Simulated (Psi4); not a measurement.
Br$_{3}$Ge (SMILES [Br][Ge]([Br])[Br]), doublet, at a GFN2-xTB geometry.

Psi4 was given this input:
```
memory 2 GB

molecule mol {
0 2
  Br    2.096708   -0.747734   -0.182279
  Ge   -0.011651    0.006977    0.730936
  Br   -1.688966   -1.442295   -0.235994
  Br   -0.397089    2.183650   -0.250012
}

set basis sto-3g
set reference uhf

energy('scf')
print_variables()
```

### Question
What does this run give for the <S^2>, number of basis functions, dipole moment, total energy, nuclear repulsion energy?

### Answer

```json
{
  "<S^2>": "0.759",
  "number_of_basis_functions": "72",
  "dipole_moment": "2.59 D",
  "total_energy": "-19371.729078 Ry",
  "nuclear_repulsion_energy": "1240.4310 Eh"
}
```

These values belong to the state on which the SCF converged, which isn't shown to be the lowest.
